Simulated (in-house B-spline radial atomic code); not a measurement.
Ionisation energies along the 39-electron series, configuration [Kr] 4d3, as differences of self-consistent energies. NIST's values go from ground level to ground level; the uncertainty of those that are theory runs from under 0.1 % in few-electron ions to several per cent in heavy many-electron ones. Computed with a radial B-spline atomic code at the basis-set limit: non-relativistic Hartree-Fock, average of the configuration, point nuclei.

This level leaves out relativity, spin-orbit splitting included, which matters for heavy ions.

```
  ion  configuration after  ionisation energy (eV)  IE/(q+1)² (eV)  -ε less Coulomb ΔSCF (eV)  tabulated value (eV)    tabulated kind  computed minus tabulated (eV)
Yb31+             [Kr] 4d2                  1217.4          1.1888                    0.98202                  1224  tabulated theory                           -6.6
Lu32+             [Kr] 4d2                  1284.9          1.1799                    0.98636                  1292  tabulated theory                           -7.1
Hf33+             [Kr] 4d2                  1354.1          1.1714                    0.99057                  1362  tabulated theory                           -7.9
Ta34+             [Kr] 4d2                  1425.0          1.1633                    0.99464                  1434  tabulated theory                           -9.0
 W35+             [Kr] 4d2                  1497.7          1.1556                     0.9986                1512.4    semi-empirical                          -14.7
Re36+             [Kr] 4d2                  1572.0          1.1483                     1.0024                  1583  tabulated theory                          -11.0
Os37+             [Kr] 4d2                  1648.1          1.1414                     1.0062                  1660  tabulated theory                          -11.9
Ir38+             [Kr] 4d2                  1725.9          1.1347                     1.0098                  1739  tabulated theory                          -13.1
Pt39+             [Kr] 4d2                  1805.4          1.1284                     1.0133                  1821  tabulated theory                          -15.6
Au40+             [Kr] 4d2                  1886.7          1.1223                     1.0167                  1904  tabulated theory                          -17.3
Hg41+             [Kr] 4d2                  1969.6          1.1165                       1.02                  1989  tabulated theory                          -19.4
Tl42+             [Kr] 4d2                  2054.2           1.111                     1.0233                  2075  tabulated theory                          -20.8
Pb43+             [Kr] 4d2                  2140.6          1.1057                     1.0264                  2163  tabulated theory                          -22.4
Bi44+             [Kr] 4d2                  2228.7          1.1006                     1.0295                  2253  tabulated theory                          -24.3
Po45+             [Kr] 4d2                  2318.5          1.0957                     1.0324                  2345  tabulated theory                          -26.5
At46+             [Kr] 4d2                  2410.0           1.091                     1.0353                  2439  tabulated theory                          -29.0
```

Run times: 32 timed runs behind this needed 0.04 to 0.1 s of wall time each (median 0.07 s), on one thread (processor not recorded).
